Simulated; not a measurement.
The numbers below are computed, except where a source is named.
All-electron atom: the rubidium ion Rb5+ in [Ar] 3d10 4s2 4p1.5 5p0.5 (fractional occupations, a model configuration).

Level of theory: scalar-relativistic Kohn-Sham, r2SCAN, spin-polarised, spherical densities, finite nucleus; open shells are filled with parallel spins first (spin-orbit coupling, left out, can overturn this in heavy ions); meta-GGA in the generalised Kohn-Sham scheme; Fermi nuclear charge, rms radius 4.2036 fm (a radial shooting solver on a logarithmic mesh with Libxc functionals).

Energy parts (eV):
| part | energy |
|---|---|
| total | -80920.819 |
| kinetic | 82886.283 |
| electron-nucleus | -192656.295 |
| Hartree | 31536.766 |
| exchange-correlation | -2687.574 |

Orbitals (lengths in bohr, moments of r in powers of bohr; r(max) is where P^2 peaks):
orbital  occ.  eigenvalue (eV)      <r>       <r^4>   r(max)
1s up       1        -15148.70  0.04030  0.00001237  0.02629
1s down     1        -15148.38  0.04030  0.00001237  0.02629
2s up       1        -2099.652   0.1776    0.002396   0.1494
2s down     1        -2099.585   0.1776    0.002395   0.1494
2p up       3        -1867.928   0.1551    0.001733   0.1196
2p down     3        -1867.684   0.1551    0.001733   0.1196
3s up       1        -379.7339   0.5085      0.1384   0.4498
3s down     1        -379.4688   0.5085      0.1380   0.4500
3p up       3        -304.4440   0.5166      0.1617   0.4456
3p down     3        -304.1126   0.5164      0.1606   0.4459
3d up       5        -180.3454   0.5210      0.2239   0.3936
3d down     5        -179.9154   0.5195      0.2186   0.3937
4s up       1         -98.8844    1.323       5.629    1.204
4s down     1         -95.4466    1.323       5.680    1.202
4p up     1.5         -79.3245    1.448       8.356    1.307
4p down     0         -75.7947    1.442       8.160    1.304
5p up     0.5         -35.0449    3.099       155.0    3.000

The highest occupied level is 5p up at -35.045 eV. The configuration is held as typed, so some empty levels lie below it. Spin moment in Bohr magnetons: 2. The spin density at the nucleus is -0.5658 e/bohr^3 (1s -0.6831, 2s 0.3236, 3s 0.6898, 4s -0.8961). The electron density at the nucleus is 5.579e+04 e/bohr^3 (large components only). The density falls to 0.001 e/bohr^3 at r = 3.71 bohr. Summed over all electrons, <r^2> = 18.84 bohr^2, which gives a Langevin (diamagnetic) susceptibility term of -14.9 x 10^-6 cm^3/mol.

The calculation behind this needed 0.16 s of wall time on one thread (processor not recorded).
